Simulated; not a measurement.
Consider the ligand exchange at the Sn–F bond: `C[O][Sn]([F])([F])[F]` + NH₃ → `C[O][Sn]([NH2])([F])[F]` + H–F.

Gas-phase electronic energies from the program, PBE0-D4/def2-TZVP geometries. CBS: MP2 limit from def2 TZ/QZ plus the TZ coupled-cluster correction, frozen cores. This one scheme is used for every species. Functionals use def2-TZVPP. Elements past krypton have def2 core potentials. For Sn outer-core shells are correlated without core-valence functions, which leaves a few kJ/mol of doubt a bond. One conformer a species, not always the lowest.

`C[O][Sn]([F])([F])[F]`:

```xyz
9

C    -0.237   -0.167   -1.500
O    -0.446   -0.794   -0.239
Sn    0.156    0.036    1.380
F     2.031    0.273    1.416
F    -0.324   -1.033    2.851
F    -0.596    1.752    1.627
H    -0.681   -0.825   -2.250
H     0.827   -0.051   -1.726
H    -0.728    0.809   -1.559
```

NH₃:

Z-matrix (Å, degrees):
```
N
H 1 1.013
H 1 1.013 2 107.1
H 1 1.013 2 107.1 3 -114.5
```

`C[O][Sn]([NH2])([F])[F]`:

Cartesian coordinates in Å:
```
C 0.459 1.302 1.611
O 0.236 -0.007 1.112
Sn -0.023 -0.319 -0.770
N -0.587 -2.183 -1.149
F 1.583 0.012 -1.736
F -1.197 1.062 -1.376
H 1.439 1.687 1.310
H 0.433 1.239 2.701
H -0.313 2.007 1.286
H -1.537 -2.380 -0.861
H -0.491 -2.419 -2.129
```

H–F:

Z-matrix (Å, degrees):
```
F
H 1 0.920
```

CCSD(T)/CBS gives +6.2 kcal/mol.

Another level gave +4.8 kcal/mol. Which?
A. PBE0/def2-TZVPP
B. CCSD/def2-TZVPP
C. BLYP-D4/def2-TZVPP
D. MP2/def2-TZVPP

D. MP2/def2-TZVPP 4.8, CCSD/def2-TZVPP 5.9, PBE0 7.2, BLYP-D4 8.7 kcal/mol.

Largest T1 diagnostic among the species: 0.015.

The D4 term adds −1.3 kcal/mol with B3LYP and −0.7 kcal/mol with PBE0; it sums over pairs of atoms, weighted by their polarisabilities, and B3LYP, whose exchange is more repulsive, gets the larger term. At CCSD(T), def2-SVP lies +1.8 kcal/mol from the extrapolated value and def2-TZVPP −0.5 kcal/mol.

B3LYP here is the variant with VWN-RPA as its local correlation; programs differ in this.

CCSD(T)/CBS has its own doubt, a few kJ/mol and more with outer-core shells, so smaller differences from it don't rank the levels.

Wall-clock times of runs on species here (2 to 11 atoms): BLYP-D4/def2-TZVPP single point (4 runs), 0.15 to 3.5 s each on 2 to 4 threads; CCSD(T)/def2-SVP single point (4 runs), 0.15 to 32 s each on 2 to 4 threads; CCSD(T)/def2-TZVPP single point (4 runs), 0.25 s to 4.4 min each on 2 to 4 threads, plus one NVIDIA H100 GPU for one of the runs; PBE0-D4/def2-TZVP vibrational analysis (4 runs), 1.2 s to 2.4 min each on 2 to 4 threads, plus one NVIDIA H100 GPU for one of the runs. The processor was AMD EPYC 7R13 (where recorded). Some hosts and some GPUs were shared, and the program was a development build.
